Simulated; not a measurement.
The numbers below are computed, except where a source is named.
Coulomb parameter of the 6d shell of neutral darmstadtium in the model configuration [Rn] 5f14 6d9 7s1, as a second difference U = [E(n + 0.5) + E(n - 0.5) - 2 E(n)] / (0.5)^2 with all orbitals relaxed. "Bare": the charge of the atom changes with n. "Screened": the 7s shell takes up the change at fixed total charge, which measures U(6d,6d) + U(7s,7s) - 2 U(6d,7s). Level of theory: scalar-relativistic Kohn-Sham, SCAN, spin-unpolarised, spherical densities, finite nucleus; meta-GGA in the generalised Kohn-Sham scheme; Fermi nuclear charge, rms radius 6.05 fm (estimated from 0.836 A^(1/3) + 0.57 fm) (a radial shooting solver on a logarithmic mesh with Libxc functionals).

| case | configuration | E - E(n) (eV) |
|---|---|---|
| start | [Rn] 5f14 6d9 7s1 | 0.000 |
| bare +0.5 | [Rn] 5f14 6d9.5 7s1 | -1.901 |
| bare -0.5 | [Rn] 5f14 6d8.5 7s1 | 4.082 |
| screened +0.5 | [Rn] 5f14 6d9.5 7s0.5 | 1.300 |
| screened -0.5 | [Rn] 5f14 6d8.5 7s1.5 | -1.210 |

U(bare) = 8.723 eV, U(screened by 7s) = 0.363 eV, against the Slater integral F0(6d,6d) = 12.782 eV with frozen orbitals. The step up makes a negative ion, whose loosely bound charge lowers the bare value.

Timing: 5 timed runs behind this needed 0.17 s of wall time each, on one thread (processor not recorded).
